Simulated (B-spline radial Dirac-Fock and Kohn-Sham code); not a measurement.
## Hs³⁺: non-radiative channels of the 3s vacancy

System: the Hs³⁺ ion, [Rn] 5f14 6d4 7s1 (predicted ground configuration).

Input of the calculation (task.json; shells as n, l, electrons):

```json
{"items": [{
  "Z": 108,
  "q": 3,
  "cfg": [[1, 0, 2], [2, 0, 2], [2, 1, 6], [3, 0, 2], [3, 1, 6], [3, 2, 10], [4, 0, 2], [4, 1, 6], [4, 2, 10], [4, 3, 14], [5, 0, 2], [5, 1, 6], [5, 2, 10], [5, 3, 14], [6, 0, 2], [6, 1, 6], [6, 2, 4], [7, 0, 1]],
  "A": 269,
  "rrms": 5.9666,
  "do": ["binding", "quiet", "decay"],
  "holes": ["K", "L1", "L2", "L3", "M1", "M2", "M3", "M4", "M5", "N1", "N2", "N3", "N4", "N5", "N6", "N7"]
}]}
```

Run with: `python xray_run.py task.json out`

Method: independent-particle radiative and Coulomb Auger rates from relativistic LDA hole-state orbitals, with Dirac-Fock energies. Computed with a radial finite-basis atomic code. Kinetic energies are configuration averages from the vacuum level; the two-hole energies are estimated from single-hole states.

```csv
transition,kinetic energy (eV),width (meV),share (%)
M1-M2O3,24.45,429,2.0
M1-M3N2,91.98,1010,4.8
M1-M4N1,603.4,582,2.7
M1-M5N1,976.7,759,3.6
M1-M3N5,1158.4,624,2.9
M1-M3N6,1631.4,4120,19.4
M1-M3N7,1661.8,4740,22.3
M1-M3O6,2487.0,512,2.4
M1-M3O7,2492.0,576,2.7
M1-M5N7,2781.1,384,1.8
```

Coster-Kronig rates are the weakest part of this model and often come out 1.5 to 2.5 times too large. The listed channels hold 65 % of the non-radiative rate. Summed by principal shells, of 21.3 eV in all: MMN 70.8 %, MMO 17.3 %, MNN 6.6 %, MNO 2.5 %, MMP 2.2 %, MNP 0.3 %.
